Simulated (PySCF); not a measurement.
**A series of derivatives of [SiH3]C([SiH3])[SiH3]**

Parent skeleton `[SiH3:1][CH:2]([SiH3:3])[SiH3:4]`; one hydrogen on atom 2 is replaced by X. Hydrogens on one atom are averaged.

Calculated, not measured (PySCF 2.14.0 with density-fitted response routines): shielding tensors at PBE0/pcSseg-1 (GIAO), geometry: GFN2-xTB. Non-relativistic, gas phase, single conformer, one averaged value for each set of equivalent atoms.

Referencing at the same level of theory: TMS for ²⁹Si (σref 349.16) and ¹³C (σref 186.93) and ¹H (σref 31.72).

Parent (X = H): Si1/Si3/Si4 -67.6, C2 -22.3, H(Si1)/H(Si3)/H(Si4) 4.07 ppm. Effects are Δδ = δ(X) − δ(H), positive for deshielding.

Known members:
| X | Si1/Si3/Si4 | C2 | H(Si1)/H(Si3)/H(Si4) |
| --- | --- | --- | --- |
| NH2 | +7.2 | +37.8 | -0.04 |

Four more derivatives gave (Δδ, ppm):
```
compound  Si1/Si3/Si4     C2  H(Si1)/H(Si3)/H(Si4)
       1         -0.5  +76.4                 +0.08
       2         -4.4  +41.4                 +0.27
       3         +9.2  +22.4                 +0.19
       4         +9.1  +10.8                 -0.11
```

Q: Their substituents are CH3, N(SiH3)2, OC2H5, SCF3. Which is which?

A: 1: X = OC2H5 (CCOC([SiH3])([SiH3])[SiH3]); 2: X = N(SiH3)2 ([SiH3]N([SiH3])C([SiH3])([SiH3])[SiH3]); 3: X = SCF3 (FC(F)(F)SC([SiH3])([SiH3])[SiH3]); 4: X = CH3 (CC([SiH3])([SiH3])[SiH3]).

Cost: 6 timed runs behind this (PBE0/pcSseg-1 NMR shielding; inputs of 14 to 22 atoms) took 9.4 s to 1.8 min of wall time each (median 53 s), on one thread of Arm Neoverse N1 or Arm Neoverse V2 (where recorded). Some hosts were shared, so the times are rough.
